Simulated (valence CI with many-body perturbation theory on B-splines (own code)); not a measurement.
Ts LXXVII: what each term of the Hamiltonian does

Calculated by relativistic CI+MBPT: five valence electrons over a frozen Dirac-Fock core [Kr], radial functions for each j: 7 s, 7 p, 8 d, 6 f, 4 g, 1 h, with the one-electron correlation potential Σ1 (screened to all orders), the two-electron term Σ2, the three-electron term Σ3, Breit, model QED; selected single and double excitations, second order for the rest (own B-spline code, finite nucleus).

The last digits are not significant, and no measured levels were compared; by estimate large intervals hold to a few tenths of a per cent, small ones and those within an open d or f shell to about a per cent. The list stops below the first excitations out of the core. Only levels of the ground parity were solved; by the run's estimate the other parity begins above the list, which can be wrong where configurations are misplaced. The start configuration was taken from a lighter ion of the sequence.

Each rung adds one term. CI alone is the Dirac-Coulomb CI over the frozen core; QED comes last and gives the full result, which names the levels. Energies are above (4d3/2^4 4d5/2) J=5/2 on the same rung, in eV.

Levels are named by their leading jj configuration (3d3/2^4 stands for four electrons in 3d with j = 3/2), which in mixed levels can hold well under half, so a name can repeat and another be missing. Letters in brackets count levels of one name in rising energy.

```json
{"Level": "(4d3/2^3 4d5/2^2) J=5/2 [a]", "CI alone": "186.17", "+ Σ1": "186.57", "+ Σ2": "187.22", "+ Σ3": "187.32", "+ Breit": "184.70", "Full": "185.07"}
{"Level": "(4d3/2^3 4d5/2^2) J=7/2 [a]", "CI alone": "194.94", "+ Σ1": "195.34", "+ Σ2": "195.72", "+ Σ3": "195.71", "+ Breit": "192.72", "Full": "193.09"}
{"Level": "(4d3/2^3 4d5/2^2) J=11/2", "CI alone": "197.38", "+ Σ1": "197.78", "+ Σ2": "197.90", "+ Σ3": "197.88", "+ Breit": "194.10", "Full": "194.46"}
{"Level": "(4d3/2^3 4d5/2^2) J=3/2 [a]", "CI alone": "195.91", "+ Σ1": "196.31", "+ Σ2": "196.90", "+ Σ3": "196.84", "+ Breit": "194.33", "Full": "194.69"}
{"Level": "(4d3/2^3 4d5/2^2) J=9/2", "CI alone": "201.13", "+ Σ1": "201.53", "+ Σ2": "201.67", "+ Σ3": "201.62", "+ Breit": "198.30", "Full": "198.66"}
{"Level": "(4d3/2^3 4d5/2^2) J=5/2 [b]", "CI alone": "203.81", "+ Σ1": "204.21", "+ Σ2": "204.51", "+ Σ3": "204.41", "+ Breit": "201.46", "Full": "201.83"}
{"Level": "(4d3/2^3 4d5/2^2) J=7/2 [b]", "CI alone": "206.87", "+ Σ1": "207.27", "+ Σ2": "207.41", "+ Σ3": "207.24", "+ Breit": "204.21", "Full": "204.57"}
{"Level": "(4d3/2^3 4d5/2^2) J=1/2", "CI alone": "207.76", "+ Σ1": "208.16", "+ Σ2": "208.48", "+ Σ3": "208.32", "+ Breit": "205.71", "Full": "206.08"}
{"Level": "(4d3/2^3 4d5/2^2) J=3/2 [b]", "CI alone": "220.92", "+ Σ1": "221.33", "+ Σ2": "221.82", "+ Σ3": "221.51", "+ Breit": "219.09", "Full": "219.46"}
```

How does the ionisation energy move along the ladder, and which term matters most?

CI alone 6032.6, + Σ1 6035.6, + Σ2 6040.0, + Σ3 6039.8, + Breit 6035.2, + QED 6035.2 eV. The largest step is Breit, -4.5 eV, with Σ2 about as large (4.4).

Time and hardware: the calculation behind this took 2.5 min of wall time on one thread of Intel Xeon Platinum 8375C (Ice Lake). The host was shared with other jobs.
